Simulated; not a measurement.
Problem. Name a neutral molecule of B, C, O, S and H with LUMO energy (PBE0/def2-TZVPP) between 0.55 and 0.85 eV and ideal-gas entropy at 298 K and 1 bar (rigid rotor, harmonic PBE0-D4/def2-TZVP) between 307 and 323 J/(mol·K) (PBE0-D4/def2-TZVP geometry).

Solution. `OB1OCCS1` (0.67 eV, 320 J/(mol·K)). Other molecules can fit too; these were computed, each in one conformer that needn't be the lowest.

Wall times of runs on this molecule (11 atoms): PBE0-D4/def2-TZVPP single point, 2 s; PBE0-D4/def2-TZVP vibrational analysis, 2 min. They ran on 4 threads (processor not recorded). The program was a development build.
